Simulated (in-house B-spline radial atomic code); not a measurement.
Md⁸⁺. Computed with a B-spline radial atomic code. Model: all-electron spherical atom, spin shells full or empty, radial basis limit, no spin-orbit coupling, Breit or QED, empty-state partial waves extrapolated as (l+1/2)^-4, RPA, G0W0 and static COHSEX of the highest shell as one setting changes (uncorrelated shells keep exact exchange).

Empty levels are discrete states of a finite basis, so the steps are uneven.

Without the two-electron picture change, core correlation of heavy ions comes too large.

Given: element Md; charge 8; filled core Rn; hamiltonian one-electron scalar X2C; mean-field start Hartree-Fock; highest l of empty states 9; nuclear rms radius 5.8921 fm; lowest nl shells left uncorrelated 0; highest mean-field shell 6p down; box radius 7.7 bohr.

Shell: 5f 7 0 (electrons up and down).

| highest empty level kept (hartree) | RPA correlation energy (hartree) | G0W0 level (eV) | G0W0 minus most complete (meV) | COHSEX level (eV) | linearised minus solved G0W0 (meV) |
| --- | --- | --- | --- | --- | --- |
| 27 | -2.3469 | -142.57 | 336.3 | -144.59 | -0.2 |
| 54 | -3.1129 | -142.72 | 186.8 | -144.94 | -0.3 |
| 94.5 | ? | ? | ? | ? | ? |
| 162 | -4.7017 | -142.83 | 77.6 | -145.23 | -0.3 |
| 270 | -5.4551 | -142.86 | 48.6 | -145.32 | -0.3 |
| 486 | ? | ? | ? | ? | ? |
| 810 | -6.8613 | -142.89 | 17.1 | -145.42 | -0.3 |
| 1620 | -7.4255 | -142.9 | 9.4 | -145.44 | -0.3 |
| 3240 | -7.8049 | -142.91 | 4.6 | -145.46 | -0.3 |
| 6750 | -8.0939 | -142.91 | 1.9 | -145.47 | -0.3 |
| 16200 | -8.2991 | -142.91 | 0.5 | -145.47 | -0.3 |
| 54000 | -8.4119 | -142.91 | 0 | -145.47 | -0.3 |

Q: What follows for highest empty level kept = 486?

A: RPA correlation energy -6.2425 hartree; G0W0 level -142.88 eV; G0W0 minus most complete 30.1 meV; COHSEX level -145.38 eV; linearised minus solved G0W0 -0.3 meV.

Q: What follows for highest empty level kept = 94.5?

A: RPA correlation energy -3.9672 hartree; G0W0 level -142.8 eV; G0W0 minus most complete 113.2 meV; COHSEX level -145.13 eV; linearised minus solved G0W0 -0.3 meV.

Time and hardware: 12 timed runs behind this took 1.9 to 3.9 s of wall time each (median 3 s), on one thread of Intel Xeon Gold 6455B (Sapphire Rapids). The hosts were shared with other jobs.
